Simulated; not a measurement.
Calculated with an electronic-structure code (gas phase, PBE0-D4/def2-TZVP geometries, no zero-point term in ΔE). CCSD(T)/CBS is the MP2 limit (def2-TZVPP, def2-QZVPP) plus CCSD(T) − MP2 in def2-TZVPP, frozen cores. One conformer a species, not always the lowest.

Reaction (redistribution): `O=C([SiH3])BO` + `[SiH3]O[SiH3]` → `OB[SiH3]` + `O=C([SiH3])O[SiH3]`

| species | HF/def2-TZVPP energy (Eh) |
| --- | --- |
| `O=C([SiH3])BO` | -504.24115 |
| `[SiH3]O[SiH3]` | -656.36708 |
| `OB[SiH3]` | -391.47109 |
| `O=C([SiH3])O[SiH3]` | -769.09527 |

Q: Work out ΔE.

A: ΔE = (-391.47109) + (-769.09527) − (-504.24115) − (-656.36708) = 0.04187 Eh = +26.3 kcal/mol. CCSD(T)/CBS gives +23.5 kcal/mol.

Largest T1 diagnostic among the species: 0.016.

From PBE to PBE0 (25 % exact exchange), in def2-TZVPP and without D4, ΔE moves by +2.4 kcal/mol. In def2-TZVPP, CCSD(T) changes the Hartree–Fock value by −4.0 kcal/mol (the triples alone add −1.1 kcal/mol) and MP2 changes it by −2.6 kcal/mol.

Wall times of runs on species here (8 to 11 atoms): PBE0-D4/def2-TZVPP single point (4 runs), 1.2 to 3.4 s each; CCSD(T)/def2-TZVPP single point (4 runs), 17 s to 2.7 min each. They ran on 2 to 4 threads of Arm Neoverse V1 or Arm Neoverse V2. The hosts were shared, so the times are rough. The program was a development build.
